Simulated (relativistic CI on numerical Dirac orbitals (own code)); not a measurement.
# Level scheme of Ac39+

Method of calculation: Dirac-Coulomb-Breit CI, orbitals from a KLI potential per configuration, model QED (radiative potential, 1s self-energy scaled to tabulated hydrogen-like ionisation energies), unscaled Slater integrals (own radial code, finite nucleus).

Configuration list (outside the closed core [Ar] 3d10): 4s2.4p6.4d10.4f4, 4s2.4p6.4d10.4f3.5s, 4s2.4p5.4d10.4f5, 4s2.4p6.4d10.4f2.5s2, 4s2.4p6.4d10.4f2.5s.5p, 4s.4p6.4d10.4f5, 4s2.4p6.4d10.4f3.5d, 4s2.4p6.4d10.4f2.5p2, 4s2.4p6.4d9.4f3.5s2, 4s2.4p6.4d10.4f3.6s. Levels of other configurations are missing.

```tsv
No.	Configuration	Term	J	E (cm⁻¹)	%	Lifetime (s)	jj configuration (%)
41	4s2.4p6.4d10.4f4	3M	10	253621	61	2.17e-03	4f5/2^2 4f7/2^2 (89)
42	4s2.4p6.4d10.4f4	3H	4	259803	32	5.22e-05	4f5/2^2 4f7/2^2 (63)
43	4s2.4p6.4d10.4f4	3K	7	262288	58	2.62e-05	4f5/2 4f7/2^3 (87)
44	4s2.4p6.4d10.4f4	3H	4	264731	44	7.48e-05	4f5/2^2 4f7/2^2 (80)
45	4s2.4p6.4d10.4f4	3K	6	265255	42	1.00e-04	4f5/2^2 4f7/2^2 (74)
46	4s2.4p6.4d10.4f4	5I	8	271976	39	3.62e-05	4f5/2 4f7/2^3 (76)
47	4s2.4p6.4d10.4f4	3H	5	273938	57	1.28e-04	4f5/2^2 4f7/2^2 (86)
48	4s2.4p6.4d10.4f4	3G	4	275748	52	5.44e-05	4f5/2^2 4f7/2^2 (68)
49	4s2.4p6.4d10.4f4	3F	3	276289	41	9.55e-05	4f5/2^2 4f7/2^2 (75)
50	4s2.4p6.4d10.4f4	3I	5	278161	43	7.32e-05	4f5/2^2 4f7/2^2 (45)
51	4s2.4p6.4d10.4f4	3F	2	288461	43	5.29e-05	4f5/2^2 4f7/2^2 (70)
52	4s2.4p6.4d10.4f4	3G	3	290231	32	6.68e-05	4f5/2^2 4f7/2^2 (65)
53	4s2.4p6.4d10.4f4	1L	8	295794	52	2.58e-04	4f5/2^2 4f7/2^2 (96)
54	4s2.4p6.4d10.4f4	5D	0	297901	49	2.52e-05	4f5/2^2 4f7/2^2 (85)
55	4s2.4p6.4d10.4f4	3K	7	302251	65	1.41e-04	4f5/2^2 4f7/2^2 (96)
56	4s2.4p6.4d10.4f4	3L	9	304962	69	6.28e-05	4f5/2 4f7/2^3 (99)
57	4s2.4p6.4d10.4f4	3D	1	305761	54	2.80e-05	4f5/2 4f7/2^3 (96)
58	4s2.4p6.4d10.4f4	3F	3	306974	50	3.96e-05	4f5/2 4f7/2^3 (75)
59	4s2.4p6.4d10.4f4	3P	2	307982	36	3.73e-05	4f5/2 4f7/2^3 (81)
60	4s2.4p6.4d10.4f4	3G	4	307982	54	3.35e-05	4f5/2 4f7/2^3 (61)
61	4s2.4p6.4d10.4f4	3H	6	308707	50	6.67e-05	4f5/2 4f7/2^3 (61)
62	4s2.4p6.4d10.4f4	3H	5	313054	47	4.79e-05	4f5/2^2 4f7/2^2 (56)
63	4s2.4p6.4d10.4f4	3I	5	317177	29	3.42e-05	4f5/2 4f7/2^3 (71)
64	4s2.4p6.4d10.4f4	1G	4	317925	30	6.14e-05	4f5/2^2 4f7/2^2 (54)
65	4s2.4p6.4d10.4f4	3I	6	323398	35	8.16e-05	4f5/2^2 4f7/2^2 (56)
66	4s2.4p6.4d10.4f4	3F	3	324140	47	4.72e-05	4f5/2^2 4f7/2^2 (54)
67	4s2.4p6.4d10.4f4	3P	2	332681	26	6.44e-05	4f5/2^2 4f7/2^2 (51)
68	4s2.4p6.4d10.4f4	1K	7	332724	48	5.25e-05	4f5/2 4f7/2^3 (94)
69	4s2.4p6.4d10.4f4	3P	1	338429	58	3.75e-05	4f5/2^2 4f7/2^2 (76)
70	4s2.4p6.4d10.4f4	1N	10	341041	61	5.90e-05	4f5/2 4f7/2^3 (89)
71	4s2.4p6.4d10.4f4	3F	4	342354	31	4.06e-05	4f5/2 4f7/2^3 (59)
72	4s2.4p6.4d10.4f4	1G	4	351061	38	5.59e-05	4f5/2 4f7/2^3 (68)
73	4s2.4p6.4d10.4f4	3H	6	353381	40	3.68e-05	4f5/2 4f7/2^3 (59)
74	4s2.4p6.4d10.4f4	1D	2	359111	36	4.93e-05	4f5/2 4f7/2^3 (54)
75	4s2.4p6.4d10.4f4	1I	6	360985	39	5.86e-05	4f5/2 4f7/2^3 (80)
76	4s2.4p6.4d10.4f4	3H	5	362352	38	2.81e-05	4f5/2 4f7/2^3 (72)
77	4s2.4p6.4d10.4f4	3H	4	362607	28	3.26e-05	4f5/2 4f7/2^3 (64)
78	4s2.4p6.4d10.4f4	3G	3	362969	58	2.48e-05	4f5/2 4f7/2^3 (79)
79	4s2.4p6.4d10.4f4	3G	5	369385	51	4.20e-05	4f5/2 4f7/2^3 (56)
80	4s2.4p6.4d10.4f4	3K	8	370384	44	2.48e-05	4f7/2^4 (83)
81	4s2.4p6.4d10.4f4	1D	2	380044	36	3.37e-05	4f5/2^2 4f7/2^2 (52)
82	4s2.4p6.4d10.4f4	3G	3	381725	37	2.97e-05	4f5/2 4f7/2^3 (74)
83	4s2.4p6.4d10.4f4	3K	8	383966	50	4.85e-05	4f5/2 4f7/2^3 (89)
84	4s2.4p6.4d10.4f4	3I	7	395283	66	5.37e-05	4f5/2 4f7/2^3 (95)
85	4s2.4p6.4d10.4f4	3F	4	400211	44	4.71e-05	4f5/2^2 4f7/2^2 (51)
86	4s2.4p6.4d10.4f4	3H	6	403564	48	7.04e-05	4f5/2^2 4f7/2^2 (75)
87	4s2.4p6.4d10.4f4	3G	5	410104	45	2.68e-05	4f7/2^4 (61)
88	4s2.4p6.4d10.4f4	1D	2	412264	29	2.29e-05	4f7/2^4 (85)
89	4s2.4p6.4d10.4f4	3H	4	422798	45	2.77e-05	4f5/2^2 4f7/2^2 (38)
90	4s2.4p6.4d10.4f4	1F	3	426958	56	4.62e-05	4f5/2 4f7/2^3 (87)
91	4s2.4p6.4d10.4f4	3D	1	427686	69	2.14e-05	4f5/2 4f7/2^3 (82)
92	4s2.4p6.4d10.4f4	3F	2	430993	43	2.61e-05	4f5/2 4f7/2^3 (62)
93	4s2.4p6.4d10.4f4	1H	5	438873	39	3.17e-05	4f5/2 4f7/2^3 (69)
94	4s2.4p6.4d10.4f4	3P	2	456575	48	5.41e-05	4f5/2^2 4f7/2^2 (48)
95	4s2.4p6.4d10.4f4	3P	0	458417	54	3.07e-05	4f5/2 4f7/2^3 (73)
96	4s2.4p6.4d10.4f4	1G	4	466876	44	3.74e-05	4f5/2^2 4f7/2^2 (44)
97	4s2.4p6.4d10.4f4	1I	6	479984	65	1.86e-05	4f5/2 4f7/2^3 (46)
98	4s2.4p6.4d10.4f4	3F	3	481615	74	3.47e-05	4f5/2 4f7/2^3 (97)
99	4s2.4p6.4d10.4f4	3F	4	496564	46	1.73e-05	4f7/2^4 (70)
100	4s2.4p6.4d10.4f4	3H	6	500089	56	2.22e-05	4f5/2 4f7/2^3 (56)
101	4s2.4p6.4d10.4f4	3H	5	503302	63	4.24e-05	4f5/2 4f7/2^3 (95)
102	4s2.4p6.4d10.4f4	1D	2	505549	38	2.35e-05	4f7/2^4 (67)
103	4s2.4p6.4d10.4f4	3P	1	509151	91	2.73e-05	4f5/2 4f7/2^3 (94)
104	4s2.4p6.4d10.4f4	1G	4	536617	64	2.31e-05	4f5/2 4f7/2^3 (52)
105	4s2.4p6.4d10.4f4	3P	0	544101	57	3.64e-05	4f7/2^4 (51)
106	4s2.4p6.4d10.4f4	1D	2	613873	85	2.21e-05	4f5/2^2 4f7/2^2 (39)
107	4s2.4p6.4d10.4f4	1S	0	703883	84	1.18e-05	4f7/2^4 (43)
108	4s2.4p6.4d10.4f3.5s	5I°	4	2589364	70	1.58e-07	4f5/2^3 5s (93)
109	4s2.4p6.4d10.4f3.5s	3I°	5	2599889	35	5.69e-08	4f5/2^3 5s (94)
110	4s2.4p6.4d10.4f3.5s	5F°	1	2650627	46	2.06e-08	4f5/2^3 5s (92)
```

Energies count from the lowest computed level; ° marks odd parity; lifetimes are radiative, by E1, M1, E2, M2 decay to levels of this space only. Filled j subshells are mostly left out of the jj labels.

The mean weight of the leading LS term, summed over parents, in these 70 levels is 49 %, and that of the leading jj configuration (from the same eigenvectors) 71 %, so jj coupling describes them better and the LS labels are nominal.

At this charge energies of transitions that change n are usually good to better than 1 %, and those within a shell (Δn = 0) to a few per cent. Terms inside the open d or f shell come out 10 to 20 % too wide with unscaled integrals.

LS names give the leading component of a level, which can be under half, so a name can repeat, a term be missing and a line seem to break the LS rules.

Cost: the calculation behind this needed 2.2 s of wall time on one thread (processor not recorded).
